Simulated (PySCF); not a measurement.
Al(H)2(Me)(AsH3) (CH₈AlAs), SMILES [AsH3].[CH3][AlH2] (of its parts, which are bonded in the computed structure), neutral, multiplicity 1. Atoms are numbered in the order given.

```xyz
11

Al     0.7903    -1.3660     0.0000
H      1.6133    -1.2469     1.3687
H      1.6133    -1.2469    -1.3687
C     -0.9472    -2.3058     0.0000
H     -0.7904    -3.3995     0.0000
H     -1.5555    -2.0766    -0.8921
H     -1.5555    -2.0766     0.8921
As    -0.0880     1.0985     0.0000
H     -0.9556     1.5766     1.1346
H     -0.9556     1.5766    -1.1346
H      0.8978     2.2363     0.0000
```

Coordinates come from a ωB97X-D3(BJ)/def2-SVP optimisation. The structure was generated by enumeration; whether it is a known compound was not checked.

Level of theory: PBE/def2-TZVP run with PySCF.

ESP charges are fitted to the potential on shells at 1.4 to 2.0 van der Waals radii. Atomic charges (e):

```json
[
 {"atom": "Al1", "Löwdin": "-0.18", "IAO": "0.46", "meta-Löwdin": "…", "Mulliken": "0.24", "ESP fit": "0.67"},
 {"atom": "H2", "Löwdin": "-0.11", "IAO": "-0.20", "meta-Löwdin": "-0.15", "Mulliken": "-0.13", "ESP fit": "-0.30"},
 {"atom": "H3", "Löwdin": "-0.11", "IAO": "-0.20", "meta-Löwdin": "-0.15", "Mulliken": "-0.13", "ESP fit": "-0.30"},
 {"atom": "C4", "Löwdin": "-0.53", "IAO": "-0.80", "meta-Löwdin": "-0.64", "Mulliken": "-0.59", "ESP fit": "-0.62"},
 {"atom": "H5", "Löwdin": "0.14", "IAO": "0.15", "meta-Löwdin": "…", "Mulliken": "0.13", "ESP fit": "0.13"},
 {"atom": "H6", "Löwdin": "0.13", "IAO": "0.14", "meta-Löwdin": "…", "Mulliken": "0.12", "ESP fit": "0.11"},
 {"atom": "H7", "Löwdin": "0.13", "IAO": "0.14", "meta-Löwdin": "…", "Mulliken": "0.12", "ESP fit": "0.11"},
 {"atom": "As8", "Löwdin": "0.53", "IAO": "0.28", "meta-Löwdin": "…", "Mulliken": "-0.03", "ESP fit": "0.05"},
 {"atom": "H9", "Löwdin": "0.00", "IAO": "0.01", "meta-Löwdin": "0.03", "Mulliken": "0.09", "ESP fit": "0.05"},
 {"atom": "H10", "Löwdin": "0.00", "IAO": "0.01", "meta-Löwdin": "0.03", "Mulliken": "0.09", "ESP fit": "0.05"},
 {"atom": "H11", "Löwdin": "0.00", "IAO": "0.01", "meta-Löwdin": "0.03", "Mulliken": "0.09", "ESP fit": "0.05"}
]
```

Question: What belongs in the gaps? (Estimate from the structure and the level; the computed values follow.)

Answer: 
- Al1, meta-Löwdin: 0.28
- H5, meta-Löwdin: 0.13
- H6, meta-Löwdin: 0.12
- H7, meta-Löwdin: 0.12
- As8, meta-Löwdin: 0.21
